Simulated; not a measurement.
# Molecular dynamics of CH8AlFOSi2

The input (input.yaml):

```yaml
crystal:
  periodic: [false, false, false]
  atoms:
    - { symbol: O, position_ang: [-0.057801, 1.066043, 1.05345] }
    - { symbol: Si, position_ang: [-1.439385, 0.680985, 0.112175] }
    - { symbol: C, position_ang: [-0.929185, -0.820322, -0.841582] }
    - { symbol: Si, position_ang: [0.958414, -1.063775, -0.792639] }
    - { symbol: F, position_ang: [1.442574, -0.687867, -2.315494] }
    - { symbol: Al, position_ang: [1.63797, 0.331813, 0.921441] }
    - { symbol: H, position_ang: [-0.181203, 1.805267, 1.674945] }
    - { symbol: H, position_ang: [-2.490756, 0.514385, 1.059087] }
    - { symbol: H, position_ang: [-1.694311, 1.845813, -0.667289] }
    - { symbol: H, position_ang: [-1.27829, -0.730785, -1.860642] }
    - { symbol: H, position_ang: [-1.422636, -1.685, -0.421534] }
    - { symbol: H, position_ang: [1.127075, -2.482548, -0.70248] }
    - { symbol: H, position_ang: [1.837823, -0.301413, 2.244618] }
    - { symbol: H, position_ang: [2.476711, 1.498206, 0.564743] }
basis:
  gaussian: { orbitals: STO-3G }
hamiltonian:
  xc: hf
md:
  timestep: 0.5
  n_steps: 400
  ensemble: nvt_nose_hoover
  temperature: 200.0
  initial_velocities: maxwell_boltzmann
  seed: 366891
  nose_hoover: { tau: 100.0, chain_length: 3 }
scf:
  lower_state_search: "off"
```

Command:

```bash
$ dft run input.yaml --threads 1 --pin off --max-ram 2048MiB --backend cpu --events-out ev --progress --plain --runs-dir out
```

It starts from a relaxed structure.

Output, in part (step lines, the closing report, with atoms numbered from 0):

```
md step     0: t =     0.00 fs  T =   200.0 K  F+E_penalty+E_count = -27872.66898918 eV  E_kin = 0.310224 eV  conserved = -27872.35876518 eV  (17 SCF iters)
md step     1: t =     0.50 fs  T =   190.5 K  F+E_penalty+E_count = -27872.65391469 eV  E_kin = 0.295549 eV  conserved = -27872.35836589 eV  (19 SCF iters)
md step     2: t =     1.00 fs  T =   165.9 K  F+E_penalty+E_count = -27872.61466678 eV  E_kin = 0.257364 eV  conserved = -27872.35730380 eV  (19 SCF iters)
md step     3: t =     1.50 fs  T =   136.5 K  F+E_penalty+E_count = -27872.56783411 eV  E_kin = 0.211742 eV  conserved = -27872.35609590 eV  (19 SCF iters)
md step     4: t =     2.00 fs  T =   114.0 K  F+E_penalty+E_count = -27872.53219319 eV  E_kin = 0.176863 eV  conserved = -27872.35533945 eV  (19 SCF iters)
md step     5: t =     2.50 fs  T =   105.8 K  F+E_penalty+E_count = -27872.51947800 eV  E_kin = 0.164095 eV  conserved = -27872.35540042 eV  (19 SCF iters)
md step     6: t =     3.00 fs  T =   111.3 K  F+E_penalty+E_count = -27872.52880077 eV  E_kin = 0.172636 eV  conserved = -27872.35619351 eV  (19 SCF iters)
md step     7: t =     3.50 fs  T =   123.0 K  F+E_penalty+E_count = -27872.54798392 eV  E_kin = 0.190797 eV  conserved = -27872.35723288 eV  (19 SCF iters)
[... lines left out ...]
md step   397: t =   198.50 fs  T =   144.9 K  F+E_penalty+E_count = -27872.39931286 eV  E_kin = 0.224704 eV  conserved = -27872.35417558 eV  (19 SCF iters)
md step   398: t =   199.00 fs  T =   156.6 K  F+E_penalty+E_count = -27872.41730054 eV  E_kin = 0.242843 eV  conserved = -27872.35445337 eV  (19 SCF iters)
md step   399: t =   199.50 fs  T =   179.4 K  F+E_penalty+E_count = -27872.45314624 eV  E_kin = 0.278317 eV  conserved = -27872.35530406 eV  (18 SCF iters)
md step   400: t =   200.00 fs  T =   205.2 K  F+E_penalty+E_count = -27872.49357825 eV  E_kin = 0.318223 eV  conserved = -27872.35637642 eV  (18 SCF iters)
Total energy: -27872.49357825 eV, -1024.2952463460 hartree
Atom 0 at    -0.017728     1.120397     0.978338 Å, force    -0.701857     0.929903     1.281935 eV/Å
Atom 1 at    -1.447914     0.661933     0.131986 Å, force    -0.429615     0.501232    -0.146077 eV/Å
Atom 2 at    -0.967106    -0.835173    -0.842780 Å, force     0.515068     0.402163    -1.516834 eV/Å
Atom 3 at     0.948898    -1.081210    -0.801309 Å, force    -0.473601    -0.248653     0.964586 eV/Å
Atom 4 at     1.462927    -0.649489    -2.271124 Å, force     0.191278     0.423648    -1.015618 eV/Å
Atom 5 at     1.640261     0.323198     0.924475 Å, force    -0.232804    -0.638022     0.334169 eV/Å
Atom 6 at    -0.175820     1.716729     1.763892 Å, force     0.178722    -0.849329    -1.272660 eV/Å
Atom 7 at    -2.468217     0.463027     1.137014 Å, force     0.480502     0.228300    -0.351815 eV/Å
Atom 8 at    -1.752454     1.816106    -0.701291 Å, force     0.057024    -0.664433     0.618610 eV/Å
Atom 9 at    -1.309924    -0.654030    -1.890476 Å, force     0.425944    -0.561901     1.380221 eV/Å
Atom 10 at    -1.448718    -1.730155    -0.476566 Å, force    -0.204648     0.134747    -0.015221 eV/Å
Atom 11 at     1.152713    -2.503177    -0.822910 Å, force    -0.173013     0.074121     0.267301 eV/Å
Atom 12 at     1.693822    -0.205966     2.328007 Å, force     0.136199     0.023549    -0.505864 eV/Å
Atom 13 at     2.556668     1.399507     0.532362 Å, force     0.230801     0.244674    -0.022731 eV/Å
Dipole moment:    -0.887031     0.408408     0.466159 e Å
```

The steps, from the saved trajectory:

```tsv
time (fs)	T (K)	potential energy less start (eV)	conserved less start (meV/atom)
0	200	0.000	0.00
6.5	75	0.197	0.18
13	113	0.137	0.11
19.5	123	0.124	0.13
26	90	0.178	0.12
32.5	100	0.166	0.20
39	109	0.156	0.16
45.5	91	0.186	0.08
52	121	0.146	0.17
58.5	105	0.178	0.17
65	76	0.229	0.18
71.5	124	0.161	0.13
78	73	0.251	0.28
84.5	106	0.206	0.16
91	124	0.187	0.17
97.5	102	0.230	0.15
104	106	0.233	0.27
110.5	155	0.165	0.13
117	112	0.240	0.16
123.5	133	0.216	0.24
130	154	0.190	0.16
136.5	127	0.240	0.19
143	175	0.170	0.11
149.5	120	0.265	0.32
156	186	0.165	0.08
162.5	193	0.162	0.20
169	162	0.216	0.19
175.5	146	0.246	0.23
182	198	0.171	0.15
188.5	154	0.245	0.20
195	123	0.300	0.32
```

The run went to its last step. The conserved energy stayed within 0.36 meV per atom of its start (net change 0.17 meV per atom), so the integration is sound. The mean temperature of the second half is 28 % below the set value. A run of 0.2 ps of so small a system gives no equilibrium averages. Limits of this set-up: minimal basis.

The same pairs are bonded in the first frame and the last. Pairs count as bonded within 1.25 times the sum of covalent radii (0.12 Å more for H–H).

Last frame:

```xyz
14
Properties=species:S:1:pos:R:3
O -0.018 1.120 0.978
Si -1.448 0.662 0.132
C -0.967 -0.835 -0.843
Si 0.949 -1.081 -0.801
F 1.463 -0.649 -2.271
Al 1.640 0.323 0.924
H -0.176 1.717 1.764
H -2.468 0.463 1.137
H -1.752 1.816 -0.701
H -1.310 -0.654 -1.891
H -1.449 -1.730 -0.477
H 1.153 -2.503 -0.823
H 1.694 -0.206 2.328
H 2.557 1.399 0.532
```

Run time: 7.3 min on 1 thread of Intel(R) Xeon(R) 6975P-C (Granite Rapids), with other jobs on the host, peak memory 0.13 GiB.
